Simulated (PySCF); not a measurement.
C$_{4}$F$_{5}$ (SMILES FC(F)=[C]C(F)=C(F)F), doublet, geometry from GFN2-xTB. Base run: SVWN5/STO-3G in PySCF.

Input for PySCF:
```python
from pyscf import gto, scf, dft

mol = gto.M(
    atom='''
F     2.75303862    0.84141409    0.27355721
C     1.86621234   -0.12970003    0.44673461
F     2.38997822   -1.05521826    1.23957711
C     0.66828368   -0.14622884   -0.03593613
C    -0.54593179   -0.20717033   -0.61192545
F    -0.67920932   -0.79433365   -1.81482069
C    -1.71329410    0.29617516   -0.06241471
F    -2.89647638    0.23277077   -0.63157634
F    -1.75084455    0.89998307    1.10895717
''',
    basis='sto-3g',
    spin=1,
    verbose=4,
)

mf = dft.UKS(mol)
mf.xc = 'lda,vwn'
mf.kernel()
```

Variants of this job, named by their change:

```tsv
change	ΔE vs base (kcal/mol)	<S^2>	SCF cycles	dipole (D)	outcome
base	0.000	0.755	13	1.04	converged
charge = 0; multiplicity = 4; reference = restricted open-shell	112.9	3.750	16	1.06	converged
charge = 1; multiplicity = 3; reference = restricted open-shell	-	-	50	-	not converged
charge = 0; multiplicity = 4	112.0	3.758	14	1.02	converged
reference = restricted open-shell	0.400	0.750	12	1.07	converged
charge = 0; multiplicity = 6	253.4	8.753	14	0.41	converged
charge = 1; multiplicity = 3	-	-	50	-	not converged
charge = 2; multiplicity = 2	419.2	0.765	20	-	converged
charge = -1; multiplicity = 1	85.1	0.000	12	-	converged
charge = 1; multiplicity = 1	___	0.000	14	-	converged
```

Some entries are withheld; supply them.


- charge = 1; multiplicity = 1, ΔE vs base (kcal/mol): 109.0

Open shells are given as the SCF converged; they aren't shown to be the lowest states, and a large step between rows can be another state.

All states are at the same geometry, so the differences are vertical. Another spin state of an ion may lie lower. Anions depend strongly on diffuse functions, and one that lies above the neutral species isn't bound at this level. A row whose <S^2> is well above S(S+1) is a mixture of spin states.
